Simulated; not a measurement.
Isomers of FeSi2C4Cl6O4 (singlet), relaxed with PBE-D4/def2-SVP; total energies from the program at PBE0-D4/def2-TZVP.

```json
{"isomer": "A", "description": "trans-Fe(SiCl3)2(CO)4 (FeSi₂C₄Cl₆O₄)", "energy (Eh)": "-5056.11039"}
{"isomer": "B", "description": "cis-Fe(SiCl3)2(CO)4 (FeSi2C4Cl6O4)", "energy (Eh)": "-5056.10850"}
```

Single mean-field runs in def2-TZVP are fitted with def2-universal-jkfit.

Task: Work out the relative energies (1 Eh = 2625.5 kJ/mol) and the Boltzmann populations at 800 K from electronic energies alone (R = 8.314 J/mol/K).

Result: ΔE: A 0.0, B 5.0 kJ/mol. RT = 6.65 kJ/mol. Factors exp(−ΔE/RT): A 1, B 0.471; sum 1.471. Populations: A 68.0 %, B 32.0 %. Zero-point energy, vibrational entropy and symmetry numbers are left out and can shift these; an error of 4 kJ/mol changes a ratio by a factor of 1.8. Over the other density-functional and correlated levels in def2 sets, the gap between A and B ranges from -14 to 14 kJ/mol.

Timing: of two timed runs behind this (PBE0-D4/def2-TZVP single point; inputs of 17 atoms), the shorter took 3.2 s of wall time and the longer 4.1 s, on one NVIDIA H100 GPU, with 2 threads of AMD EPYC 7R13. The hosts and some GPUs were shared with other jobs. The program was a development build.
